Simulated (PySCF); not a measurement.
## Ce(HCOO)4 at several levels of theory

Computed with PySCF 2.14.0 (density fitting, no spin-orbit coupling) at the geometry relaxed with BP86:

```xyz
17
Ce(HCOO)4 (singlet)
Ce    0.0000    0.0000    0.0000
O     0.8447    0.7149    2.1112
O     1.8915    1.4477    0.2989
C     1.7927    1.3807    1.5669
H     2.5403    1.9053    2.2121
O    -1.8916   -0.2988    1.4476
O    -0.8446   -2.1113    0.7149
C    -1.7927   -1.5669    1.3807
H    -2.5404   -2.2122    1.9052
O     1.8915   -1.4477   -0.2989
O     0.8447   -0.7149   -2.1112
C     1.7927   -1.3807   -1.5669
H     2.5403   -1.9053   -2.2121
O    -0.8446    2.1113   -0.7149
O    -1.8916    0.2988   -1.4476
C    -1.7927    1.5669   -1.3807
H    -2.5404    2.2122   -1.9052
```

| level | basis | state | HOMO (eV) | gap (eV) | charge on Ce1 (e) | population of f-type functions on Ce1 (polarisation alone where 4f lies in the core) | dipole about the centre of mass (D) | largest force component (eV/Å) |
| --- | --- | --- | --- | --- | --- | --- | --- | --- |
| BP86 | Ce lcecp-2-SVP with ECP46, O def2-SVP, C def2-SVP, H def2-SVP | singlet | – | – | 1.35 | 0.15 | 0.00 | 0.02 |
| PBE0 | the same | singlet | – | – | 1.62 | 0.15 | 0.00 | 1.19 |
| M06-L | the same | singlet | – | – | 1.78 | 0.13 | 0.00 | 0.96 |
| wB97X | the same | singlet | – | – | 1.63 | 0.15 | 0.00 | 1.19 |

In the lcecp rows the 4f levels are missing from HOMO and gap, and the state counts the valence alone.

Charges are Mulliken's, which hang on the basis. The relaxation used the grid (50, 194), these runs (75, 302) or, all-electron (x2c bases, spin-free X2C Hamiltonian), (99, 590).

Problem. What does TPSSh with Ce lcecp-2-SVP with ECP46, O def2-SVP, C def2-SVP, H def2-SVP give here?

Solution. state singlet, charge on Ce1 (e) 1.57, population of f-type functions on Ce1 (polarisation alone where 4f lies in the core) 0.14, dipole about the centre of mass (D) 0.00, largest force component (eV/Å) 0.57. Time: 33 s on 4 threads of Intel(R) Xeon(R) Platinum 8488C (Sapphire Rapids), with other jobs on the host, from an already converged density.

No frequency check is given that shows the relaxed geometry to be a minimum, and it was reached by following one of several unstable modes of a saddle point.
